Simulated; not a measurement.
`CC1(Cl)CO1` + `B1CN1` → `CN1BC1` + `ClC1CO1` at 298.15 K and 1 bar (substitution at a C–C bond).

Program: an electronic-structure code. Geometries: PBE0-D4/def2-TZVP. ΔE: electronic, gas phase. CCSD(T)/CBS adds triple-zeta CCSD(T) − MP2 to the extrapolated MP2 energy (def2 sets, frozen cores). This one scheme is used for every species.

```json
{"species": "`CC1(Cl)CO1`", "CCSD(T)/CBS energy (Eh)": "-652.07548", "H − E (kJ/mol)": "217.0", "S (J/(mol·K))": "306.8"}
{"species": "`B1CN1`", "CCSD(T)/CBS energy (Eh)": "-119.91915", "H − E (kJ/mol)": "153.4", "S (J/(mol·K))": "254.8"}
{"species": "`CN1BC1`", "CCSD(T)/CBS energy (Eh)": "-159.17491", "H − E (kJ/mol)": "232.1", "S (J/(mol·K))": "288.2"}
{"species": "`ClC1CO1`", "CCSD(T)/CBS energy (Eh)": "-612.80515", "H − E (kJ/mol)": "140.6", "S (J/(mol·K))": "278.6"}
```

H − E and S are ideal-gas, rigid-rotor, harmonic terms from PBE0-D4/def2-TZVP, for one conformer and one mirror image of each species. 1 Eh = 2625.50 kJ/mol, R = 8.31446 J/(mol·K).

Question: By hand: ΔE, ΔH, ΔS and ΔG.

Answer: ΔE = (-159.17491) + (-612.80515) − (-652.07548) − (-119.91915) = 0.01457 Eh = 38.3 kJ/mol. Δ(H − E) = 232.1 + 140.6 − 217.0 − 153.4 = 2.3, so ΔH = 40.6 kJ/mol. ΔS = 288.2 + 278.6 − 306.8 − 254.8 = 5.2 J/(mol·K). ΔG = 40.6 − 298.15 × (5.2)/1000 = 39.0 kJ/mol.

Question: By hand: the equilibrium constant, and the temperature at which ΔG would vanish if ΔH and ΔS stayed fixed.

Answer: log₁₀ K = −ΔG/(RT ln 10) = -6.8. ΔG = 0 at ΔH/ΔS = 7808 K, far beyond where these terms or the molecules hold.

The number of gas molecules stays the same, so ΔS is small and ΔH decides. A doubt of 5 kJ/mol in ΔE shifts log₁₀ K by 0.9 here. Other conformers and mirror images would add mixing entropy, several J/(mol·K) or more a flexible species. These are equilibria of isolated gas molecules and say nothing of rates. Largest T1 diagnostic: 0.013 (customary marks: 0.02 for closed shells, 0.045 for open ones).

Wall times of runs on species here (7 to 10 atoms): PBE0-D4/def2-TZVP relaxation (4 runs), 7 to 23 s each; PBE0-D4/def2-TZVP vibrational analysis (4 runs), 29 s to 2.1 min each. They ran on 2 to 4 threads of various Arm Neoverse and Intel Xeon processors (where recorded). Some hosts were shared, so the times are rough. The program was a development build.
